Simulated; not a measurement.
Input (CCSD(T)/def2-TZVPPD):
A basis named .json is the Basis Set Exchange file of that set.

Input:
```yaml
crystal:
  periodic: [false, false, false]
  atoms:
    - {symbol: Sn, position_ang: [-0.00000000, -0.00000000, -0.53882161]}
    - {symbol: S, position_ang: [0.00000000, 0.00000000, 1.68381755]}
basis:
  gaussian:
    orbitals: def2-TZVPPD.json
total_charge: -1
magnetization: {spin_polarized: true, initial_magnetization: 1}
correlation: {method: ccsd_t, electrons: outside_noble_gas}
```

Output:

```
Functional definition: HF
integrals: 0.21 GiB planned
810 factors; integrals over basis functions are off by at most 8.3e-4 eV
mean field: 0.33 GiB planned
mean field evaluation 1: about -16624.2270 eV, gradient 9.4e0 eV
mean field evaluation 2: about -16624.2341 eV, gradient 9.4e0 eV
mean field evaluation 4: about -16624.9461 eV, gradient 1.3e0 eV
mean field evaluation 8: about -16625.0004 eV, gradient 4.1e-2 eV
mean field evaluation 16: about -16624.9407 eV, gradient 1.3e0 eV
mean field evaluation 32: about -16622.9167 eV, gradient 2.0e0 eV
mean field evaluation 64: about -16625.0071 eV, gradient 8.0e-1 eV
mean field evaluation 96: about -16625.0003 eV, gradient 3.9e-2 eV
mean field evaluation 128: about -16623.1049 eV, gradient 3.3e-1 eV
mean field evaluation 160: about -16621.8844 eV, gradient 3.4e-1 eV
mean field evaluation 192: about -16621.8774 eV, gradient 7.8e-3 eV
mean field evaluation 224: about -16621.6168 eV, gradient 2.4e-1 eV
mean field evaluation 256: about -16622.1953 eV, gradient 1.5e0 eV
mean field evaluation 288: about -16622.7048 eV, gradient 3.1e-3 eV
mean field evaluation 320: about -16622.4846 eV, gradient 1.9e-1 eV
mean field evaluation 352: about -16622.0940 eV, gradient 9.1e-3 eV
mean field evaluation 384: about -16621.0184 eV, gradient 7.6e0 eV
mean field evaluation 416: about -16621.2978 eV, gradient 3.0e-1 eV
mean field evaluation 448: about -16621.5810 eV, gradient 9.5e-4 eV
mean field evaluation 480: about -16623.0211 eV, gradient 7.8e-2 eV
mean field -16625.00046866 eV, -610.9574983933 hartree, gradient 6.7e-6 eV, S^2 0.769723; 18 other end points of the search recorded, 0 dependent functions left out
determinant -16625.00046866 eV, -610.9574983933 hartree, with singles and doubles -16632.42251468 eV, -611.2302535535 hartree
determinant -16623.13442798 eV, -610.8889226632 hartree, with singles and doubles -16630.64747981 eV, -611.1650222254 hartree
determinant -16623.02990864 eV, -610.8850816481 hartree, with singles and doubles -16629.61527959 eV, -611.1270895669 hartree
determinant -16622.70476402 eV, -610.8731328039 hartree, with singles and doubles -16630.38757038 eV, -611.1554707299 hartree
determinant -16622.50704928 eV, -610.8658669213 hartree, with singles and doubles -16629.47747869 eV, -611.1220254770 hartree
determinant -16622.48589123 eV, -610.8650893772 hartree, with singles and doubles -16629.55588823 eV, -611.1249069746 hartree
determinant -16622.09400375 eV, -610.8506877778 hartree, with singles and doubles -16629.59116695 eV, -611.1262034436 hartree
determinant -16621.87734807 eV, -610.8427258284 hartree, with singles and doubles -16629.26929805 eV, -611.1143749796 hartree
determinant -16621.62124761 eV, -610.8333143100 hartree, with singles and doubles -16628.12702078 eV, -611.0723970643 hartree
determinant -16621.58101537 eV, -610.8318358024 hartree, with singles and doubles -16628.98216953 eV, -611.1038232012 hartree
14 core orbitals not correlated
reference -16625.00046866 eV, -610.9574983933 hartree; 6, 5 occupied and 87, 88 virtual orbitals, 810 factors
second order -6.81270296 eV of doubles, -0.00000000 eV of singles
coupled cluster: 0.49 GiB planned
cycle   1  -7.36471258 eV  change   -2.3e-1 eV  update   1.9e-2
cycle   2  -7.37932371 eV  change   -1.5e-2 eV  update   5.2e-3
cycle   3  -7.37944390 eV  change   -1.2e-4 eV  update   2.7e-3
cycle   4  -7.38026846 eV  change   -8.2e-4 eV  update   1.1e-3
cycle   5  -7.38064780 eV  change   -3.8e-4 eV  update   6.3e-4
cycle   6  -7.38085251 eV  change   -2.0e-4 eV  update   2.7e-4
cycle   7  -7.38083837 eV  change    1.4e-5 eV  update   1.2e-4
cycle   8  -7.38086841 eV  change   -3.0e-5 eV  update   5.2e-5
cycle   9  -7.38085912 eV  change    9.3e-6 eV  update   2.7e-5
cycle  10  -7.38084563 eV  change    1.3e-5 eV  update   1.4e-5
perturbative correction -0.44733504 eV, -0.0164392595 hartree
Total energy: -16632.82864933 eV, -611.2451787268 hartree
```

This state (charge -1, doublet) is run at the relaxed geometry of the species with charge 0 and multiplicity 1.
